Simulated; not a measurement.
Results of a calculation; reference values are marked as such.
All-electron atom: Cm75+ in [Ne] 3s2 3p5.75 3d3 4f0.25 (fractional occupations, a model configuration). Code: a radial shooting solver on a logarithmic mesh with Libxc functionals. Model: scalar-relativistic Kohn-Sham, exchange-only LDA, spin-polarised, spherical densities, finite nucleus; open shells are filled with parallel spins first (spin-orbit coupling, left out, can overturn this in heavy ions); Fermi nuclear charge, rms radius 5.8153 fm.

Normalised radial functions P(r) = r R(r), r in bohr:

r,4f up
0.001845,0.0000
0.002327,0.0000
0.002911,0.0000
0.003672,0.0000
0.00463,0.0001
0.005839,0.0001
0.007306,0.0003
0.009213,0.0007
0.01162,0.0017
0.01465,0.0039
0.01833,0.0086
0.02312,0.0189
0.02916,0.0408
0.03677,0.0853
0.046,0.1676
0.05801,0.3213
0.07316,0.5795
0.09153,0.9529
0.1154,1.4532
0.1456,1.9694
0.1836,2.3014
0.2297,2.2410
0.2896,1.7297
0.3653,0.9918
0.4606,0.3906
0.5763,0.1013
0.7268,0.0140

4f up: eigenvalue -5000.7 eV, 0 radial nodes, <r> = 0.226 bohr, 90 % of the charge inside 0.329 bohr.

Time and hardware: the calculation behind this needed 0.13 s of wall time on one thread (processor not recorded).
